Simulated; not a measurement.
Species: Tc15+. Configuration: [Ne] 3s2 3p5 3d10 4p1 (not the ground configuration).

Method: Dirac Kohn-Sham, PBE, spin-unpolarised, spherical densities, finite nucleus; open shells are shared between the two j in proportion to 2j + 1; Fermi nuclear charge, rms radius 4.4112 fm; computed with a radial shooting solver on a logarithmic mesh with Libxc functionals.

Energy parts (eV):
total: -114000.495
kinetic: 118479.680
electron-nucleus: -264945.551
Hartree: 35629.039
exchange-correlation: -3163.663

Orbitals (lengths in bohr, moments of r in powers of bohr; r(max) is where P^2 peaks; r(90%) holds 90 % of the orbital's charge):
[
 {"orbital": "1s1/2", "occ.": "2", "eigenvalue (eV)": "-21246.00", "r(90%)": "0.0614", "<r^4>": "6.514e-06", "r(max)": "0.02228", "small-component weight": "2.46e-02"},
 {"orbital": "2s1/2", "occ.": "2", "eigenvalue (eV)": "-3348.041", "r(90%)": "0.231", "<r^4>": "0.001187", "r(max)": "0.1262", "small-component weight": "5.09e-03"},
 {"orbital": "2p1/2", "occ.": "2", "eigenvalue (eV)": "-3118.765", "r(90%)": "0.208", "<r^4>": "0.0007834", "r(max)": "0.09801", "small-component weight": "5.10e-03"},
 {"orbital": "2p3/2", "occ.": "4", "eigenvalue (eV)": "-2999.987", "r(90%)": "0.214", "<r^4>": "0.0008817", "r(max)": "0.1019", "small-component weight": "4.92e-03"},
 {"orbital": "3s1/2", "occ.": "2", "eigenvalue (eV)": "-868.1970", "r(90%)": "0.600", "<r^4>": "0.05516", "r(max)": "0.3692", "small-component weight": "1.42e-03"},
 {"orbital": "3p1/2", "occ.": "1.66667", "eigenvalue (eV)": "-779.7899", "r(90%)": "0.602", "<r^4>": "0.05505", "r(max)": "0.3555", "small-component weight": "1.37e-03"},
 {"orbital": "3p3/2", "occ.": "3.33333", "eigenvalue (eV)": "-759.0304", "r(90%)": "0.615", "<r^4>": "0.06023", "r(max)": "0.3646", "small-component weight": "1.33e-03"},
 {"orbital": "3d3/2", "occ.": "4", "eigenvalue (eV)": "-603.5275", "r(90%)": "0.602", "<r^4>": "0.05463", "r(max)": "0.3038", "small-component weight": "1.22e-03"},
 {"orbital": "3d5/2", "occ.": "6", "eigenvalue (eV)": "-599.4205", "r(90%)": "0.606", "<r^4>": "0.05615", "r(max)": "0.3064", "small-component weight": "1.21e-03"},
 {"orbital": "4p1/2", "occ.": "0.333333", "eigenvalue (eV)": "-328.7162", "r(90%)": "1.32", "<r^4>": "1.294", "r(max)": "0.8794", "small-component weight": "4.61e-04"},
 {"orbital": "4p3/2", "occ.": "0.666667", "eigenvalue (eV)": "-323.4854", "r(90%)": "1.34", "<r^4>": "1.377", "r(max)": "0.8955", "small-component weight": "4.52e-04"}
]

The highest occupied level is 4p3/2 at -323.49 eV. Summed over all electrons, <r^2> = 4.235 bohr^2, which gives a Langevin (diamagnetic) susceptibility term of -3.35 x 10^-6 cm^3/mol. The electron density at the nucleus is 9.995e+04 e/bohr^3.

Timing: the run behind this needed 0.08 s (wall time) on one thread of Arm Neoverse V2. The host was shared with other jobs, which can slow a run.
